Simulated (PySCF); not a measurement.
Isomers of C3H4Cl2. Isolated molecules, 0 K electronic values unless said otherwise. Strings in code marks are SMILES.

The HOMO from two functionals at the same geometries (B3LYP-D3(BJ)/def2-TZVP), both in PySCF: PBE-D3(BJ)/def2-TZVP and B3LYP-D3(BJ)/def2-TZVP. B3LYP has the VWN-RPA correlation part, as in Gaussian. 

```json
[
 {"species": "`C/C(Cl)=C\\Cl`", "PBE-D3(BJ)/def2-TZVP (eV)": "-5.99"},
 {"species": "`ClC1(Cl)CC1`", "PBE-D3(BJ)/def2-TZVP (eV)": "-6.59"},
 {"species": "`CC=C(Cl)Cl`", "PBE-D3(BJ)/def2-TZVP (eV)": "-6.03"}
]
```

### Question
What does B3LYP-D3(BJ)/def2-TZVP give for each?

### Answer

- `C/C(Cl)=C\Cl`: -6.94
- `ClC1(Cl)CC1`: -7.69
- `CC=C(Cl)Cl`: -6.97
Over these rows, drawn at random from the members with no instability flagged (it was tested for open shells, ions and some series alone), PBE minus B3LYP-D3(BJ): mean +1.00 eV, from +0.94 eV to +1.10 eV.
